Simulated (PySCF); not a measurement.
A geometry optimisation on `C=[C]([GeH3])C(F)F`.

Computed with PBE0-D3(BJ)/def2-SVP geometry optimisation, gas phase (PySCF 2.14.0). Start geometry: GFN2-xTB. The command runs a driver script over a list of jobs; the input below is this job's line of settings and its coordinates in Å.

Command:
```bash
OMP_NUM_THREADS=1 python probes_run.py task.json out
```

Input:
```
{"job": {"xc": "PBE0", "basis": "def2-SVP", "d3": "d3bj", "grid": 1, "shake": 0.01, "kind": "geom"}, "charge": 0, "multiplicity": 1}
C     -0.998410    -1.174440    -0.777310
C     -0.314380    -0.225890    -0.165890
Ge     1.615260    -0.017690    -0.164700
C     -0.915490     0.833940     0.673010
F     -0.317770     2.011390     0.441810
F     -0.739440     0.563950     1.989310
H     -0.523630    -1.918250    -1.361940
H     -2.081990    -1.181170    -0.739030
H      2.234790    -1.246320    -0.719170
H      2.097070     0.182790     1.253160
H      2.006270     1.162090    -0.973970
H     -2.022600     0.981320     0.535700
```

Output:
```
step   0  E = -2393.48843757  max force = 0.037946
step   1  E = -2393.49511647  max force = 0.008565
step   2  E = -2393.49550483  max force = 0.002311
step   3  E = -2393.49558492  max force = 0.001120
step   4  E = -2393.49565221  max force = 0.000945
step   5  E = -2393.49568509  max force = 0.001107
step   6  E = -2393.49569915  max force = 0.000703
step   7  E = -2393.49570245  max force = 0.000215
optimisation converged
```

Energies in Eh; «max force» is the largest Cartesian gradient component in Eh/bohr.

How much energy does the optimisation release, in eV?

E(step 0) − E(last step) = 0.007265 Eh, which is 0.198 eV.

Give the first gradient maximum in eV/Å.

With 1 Eh/bohr = 51.422 eV/Å, 1.951 eV/Å.

Main results: final energy -2393.49570 Eh after 7 steps; dipole 2.18 D.

Give the final coordinates.

0.136 Å rms from the input after alignment:
```
atom  x, y, z in Å
C1    -0.9521   -1.1283   -0.7405
C2    -0.2759   -0.1672   -0.1056
Ge3    1.6782   -0.0694   -0.1320
C4    -1.0146    0.8854    0.6597
F5    -0.5601    2.1154    0.3154
F6    -0.7921    0.7416    1.9877
H7    -0.4483   -1.9265   -1.2938
H8    -2.0489   -1.1594   -0.7311
H9     2.1822   -1.3933   -0.7327
H10    2.2250    0.1116    1.2915
H11    2.1406    1.1045   -1.0096
H12   -2.1058    0.8593    0.4872
```

The run took 67 s on Arm Neoverse V1, one thread, no GPU, shared host with 32 logical CPUs at a one-minute load of 28, and the process peaked at 0.52 GiB of memory.
Labels such as C1 count atoms from 1, the log's own numbers from 0.
